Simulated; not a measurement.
The numbers below are computed, except where a source is named.
The barium ion Ba+, 55 electrons, occupied as [Xe] 6s1.

Code: a radial shooting solver on a logarithmic mesh with Libxc functionals. Model: Dirac Kohn-Sham, PBE, spin-unpolarised, spherical densities, finite nucleus; Fermi nuclear charge, rms radius 4.8378 fm.

Energy parts (hartree):
part                       energy
total                  -8138.7945
kinetic                 8687.5615
electron-nucleus      -19781.3827
Hartree                 3153.0879
exchange-correlation    -198.0613

Orbitals (lengths in bohr, moments of r in powers of bohr):
orbital,occ.,eigenvalue (hartree),<r^4>
1s1/2,2,-1368.244,2.075e-06
2s1/2,2,-216.3620,0.0003458
2p1/2,2,-203.8252,0.0002189
2p3/2,4,-189.7969,0.0002686
3s1/2,2,-45.83814,0.01438
3p1/2,2,-40.57519,0.01351
3p3/2,4,-37.86358,0.01580
3d3/2,4,-28.62900,0.01238
3d5/2,6,-28.05099,0.01300
4s1/2,2,-9.16245,0.3834
4p1/2,2,-7.24913,0.4588
4p3/2,4,-6.68399,0.5345
4d3/2,4,-3.55898,0.8872
4d5/2,6,-3.46292,0.9328
5s1/2,2,-1.44401,13.42
5p1/2,2,-0.94803,23.45
5p3/2,4,-0.87137,27.99
5d3/2,0,-0.26319,223.8
5d5/2,0,-0.25749,238.8
6s1/2,1,-0.27862,649.9
6p1/2,0,-0.18901,1445
6p3/2,0,-0.18075,1645

The highest occupied level is 6s1/2 at -7.582 eV. For comparison, the ionisation energy in NIST's Atomic Spectra Database is 10.004 eV (measured). In exact Kohn-Sham theory the highest level is minus the ionisation energy, but local and semilocal functionals leave it too shallow, through self-interaction and a potential that decays too fast; potentials with the right tail come closer.

Beside tabulated values, note that spin-unpolarised runs miss the spin-polarisation part of the exchange energy of open shells.

Timing: the calculation behind this needed 0.1 s of wall time on one thread (processor not recorded).
